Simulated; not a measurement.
Dispersion coefficients C6 (hartree bohr^6) between ground-configuration atoms and ions, from the Casimir-Polder integral (3/pi) of alpha_A(iw) alpha_B(iw). Method: scalar-relativistic Kohn-Sham, PBE, spin-polarised, spherical densities, finite nucleus; open shells are filled with parallel spins first (spin-orbit coupling, left out, can overturn this in heavy ions); Fermi nuclear charge, rms radius of each element as measured or else 0.836 A^(1/3) + 0.57 fm; computed with a radial shooting solver on a logarithmic mesh with Libxc functionals. Response by self-consistent Sternheimer equations with the Hartree and adiabatic LDA kernel, the relativistic mass of each level held fixed and spin-orbit coupling left out. For heavy and open-shell atoms this level of theory can miss by tens of per cent.

| C6 | Kr3+ | He+ | Si | Bh | Cu |
|---|---|---|---|---|---|
| Kr3+ | 21.32 |  |  |  |  |
| He+ | 1.538 | 0.1162 |  |  |  |
| Si | 71.31 | 4.580 | 340.1 |  |  |
| Bh | 110.2 | 7.382 | 475.1 | 681.5 |  |
| Cu | 62.91 | 4.102 | 301.1 | 420.9 | 269.8 |

Static polarisabilities (bohr^3): Kr3+ ([Ar] 3d10 4s2 4p3) 5.389, He+ (1s1) 0.3119, Si ([Ne] 3s2 3p2) 41.86, Bh ([Rn] 5f14 6d5 7s2) 53.25, Cu ([Ar] 3d10 4s1) 41.62. The combination rule 2 Ca Cb / ((alpha_b/alpha_a) Ca + (alpha_a/alpha_b) Cb) gives 6.647 for Bh-He+, against 7.382 from the integral.

Time and hardware: 5 timed runs behind this took 0.05 to 2 s of wall time each (median 0.63 s), on one thread (processor not recorded).
